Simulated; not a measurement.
Reactions of C8H18, SMILES `CCCC(C)CCC`.

Calculated with an electronic-structure code (gas phase, PBE0-D4/def2-TZVP geometries, no zero-point term in ΔE). CCSD(T)/CBS is the MP2 limit (def2-TZVPP, def2-QZVPP) plus CCSD(T) − MP2 in def2-TZVPP, frozen cores. DFT in def2-TZVPP. Elements past krypton have def2 core potentials. For Ge, Sn outer-core shells are correlated without core-valence functions, which leaves a few kJ/mol of doubt a bond. Scalar relativity is left out up to krypton. Each species was taken in one conformer, which may not be the lowest.

| reaction | ωB97X-V (kJ/mol) | PBE0-D4 (kJ/mol) | CCSD(T)/CBS(def2) (kJ/mol) |
| --- | --- | --- | --- |
| `CCCC(C)CCC` + `CB(O)F` → `CCOB(C)F` + `CCCC(C)C` | 34 | 38 | 40 |
| `CCCC(C)CCC` + `CCC(C)CO` → `CCCCC(CC)CO` + `CCCCC` | 9 | 8 | 10 |
| `CCCC(C)CCC` + `[CH3][SnH]([OH])[F]` → `CC[O][SnH]([CH3])[F]` + `CCCC(C)C` | 38 | 41 | 43 |
| `CCCC(C)CCC` + `[OH][Ge]([F])([F])[F]` → `C[O][Ge]([F])([F])[F]` + `CCCC(C)CC` | 51 | 54 | 56 |

Largest T1 diagnostic: 0.013, for `[CH3][SnH]([OH])[F]`.

Wall-clock times of runs on species here: PBE0-D4/def2-TZVP vibrational analysis (3 runs), 59 s to 2.2 min each. They ran on 2 to 4 threads of Arm Neoverse V1 (where recorded). Some shared hosts; development build.
